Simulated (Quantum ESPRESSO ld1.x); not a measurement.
Results of a calculation; reference values are marked as such.
The molybdenum ion Mo2+, configuration [Ar] 3d10 4s1.5 4p6 4d4 4f0.5 (fractional occupations, a model configuration).

Code: ld1.x of Quantum ESPRESSO 7.5. Model: scalar-relativistic Kohn-Sham, PBEsol, spin-unpolarised, spherical densities, point nucleus.

Energy parts (hartree):
part                     energy
total                 -4044.142
kinetic                4169.573
electron-nucleus      -9714.030
Hartree                1620.795
exchange-correlation   -120.480

Orbitals (lengths in bohr, moments of r in powers of bohr):
orbital  occ.  eigenvalue (hartree)   <1/r>
1s          2              -728.952   43.53
2s          2              -103.752   9.800
2p          6              -92.8699   9.530
3s          2              -18.4116   3.364
3p          6              -14.8457   3.201
3d         10              -9.03954   2.969
4s        1.5              -3.23123   1.243
4p          6              -2.26664   1.107
4d          4              -0.91355  0.8045
4f        0.5              -0.20509  0.1963
5s          0              -0.72937  0.4607
5p          0              -0.52841  0.3803
5d          0              -0.29634  0.2460
5f          0              -0.11744  0.1321

The highest occupied level is 4f at -5.581 eV. The configuration is held as typed, so some empty levels lie below it. The density falls to 0.001 e/bohr^3 at r = 3.64 bohr.

Time and hardware: the run behind this took 1.8 s (wall time) on one thread (processor not recorded).
